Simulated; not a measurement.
The numbers below are computed, except where a source is named.
Ionisation of the berkelium ion Bk2+, [Rn] 5f9, to [Rn] 5f8 as the strength of local exchange is varied. Level of theory: Dirac Kohn-Sham, Slater X-alpha exchange (alpha = 2/3 is LDA exchange), no correlation, spin-unpolarised, spherical densities, finite nucleus; open shells are shared between the two j in proportion to 2j + 1; Fermi nuclear charge, rms radius 5.82 fm (estimated from 0.836 A^(1/3) + 0.57 fm) (a radial shooting solver on a logarithmic mesh with Libxc functionals).

| alpha | E(Bk2+) (hartree) | exchange (hartree) | IE (eV) | -e of the level emptied (eV) | <r> of it (bohr) |
|---|---|---|---|---|---|
| 0.585 | -32110.8537 | -439.6974 | 21.209 | 14.002 (5f7/2) | 1.288 |
| 0.667 | -32172.5490 | -502.3477 | 22.981 | 15.536 (5f7/2) | 1.258 |
| 0.747 | -32232.8601 | -563.7085 | 24.791 | 17.127 (5f7/2) | 1.233 |
| 0.781 | -32258.5282 | -589.8581 | 25.584 | 17.829 (5f7/2) | 1.222 |
| 0.9 | -32348.5352 | -681.7158 | 28.465 | 20.409 (5f7/2) | 1.189 |

NIST Atomic Spectra Database: 21.6 +/- 0.4 eV (semi-empirical). The Delta-SCF value meets it near alpha = 0.60. Spin polarisation and multiplet splitting are left out, so open shells lie too high by an amount that depends on their filling. Sharing an open shell by 2j + 1 raises it above the true ground level by a part of the spin-orbit splitting, which enters the differences from NIST.

Beside tabulated values, note that spin-unpolarised runs miss the spin-polarisation part of the exchange energy of open shells.

Run times: 10 timed runs behind this took 0.25 to 0.28 s of wall time each (median 0.26 s), on one thread (processor not recorded).
